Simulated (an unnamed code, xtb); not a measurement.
Final energies of tert-butanol (drawn as CC(C)(C)O), multiplicity 1 in kcal/mol relative to the start "torsions set: C1-C2-C3-H9 = 90 deg, C1-C2-C4-H12 = -60 deg", each level at its own relaxed geometry (xtb for GFN2-xTB, else the unnamed code in def2-TZVP; the unnamed code runs restricted). A star marks a level that ends at another structure (bonds, symmetry or shape) than PBE-D3(BJ). An optimiser finds the nearest stationary point, so a lower structure may exist.

The structure taken as zero, at PBE-D3(BJ)/def2-TZVP:

```xyz
15

C     -0.2166    -1.3802    -0.3897
C     -0.0869     0.0180     0.2232
C     -0.6121     1.0859    -0.7416
C      1.3584     0.3064     0.6200
O     -0.8306     0.0756     1.4627
H      0.3790    -1.4704    -1.3103
H      0.1264    -2.1408     0.3252
H     -1.2656    -1.5957    -0.6482
H     -1.6651     0.8918    -1.0007
H     -0.5479     2.0802    -0.2782
H     -0.0350     1.0977    -1.6782
H      1.7126    -0.4464     1.3377
H      1.4320     1.2957     1.0924
H      2.0141     0.2878    -0.2615
H     -1.7624    -0.1054     1.2472
```
Charge 0, spin multiplicity 1.

| start | ends at PBE-D3(BJ) as | GFN2-xTB | PBE-D3(BJ) |
|---|---|---|---|
| flat 2D drawing taken as the geometry | complex of C4H8O + H2 (closest contact H···H 2.9 Å), C=C(O)CC.[H][H] (C1) | 27.2* | 32.0 |
| torsions set: C1-C2-C3-H9 = 90 deg, C1-C2-C4-H12 = -60 deg | same bonds (Cs) | 0.0 | 0.0 |

* flat 2D drawing taken as the geometry, GFN2-xTB: complex of C4H8 + H2O (closest contact C···H 2.4 Å), C=C(C)C.O (C1).

flat 2D drawing taken as the geometry at PBE-D3(BJ): The run left the plane of its flat start without a push: numerical noise or an electronic solution of lower symmetry broke it.
flat 2D drawing taken as the geometry at PBE-D3(BJ): Distances between the pieces and their soft modes are only loosely converged.
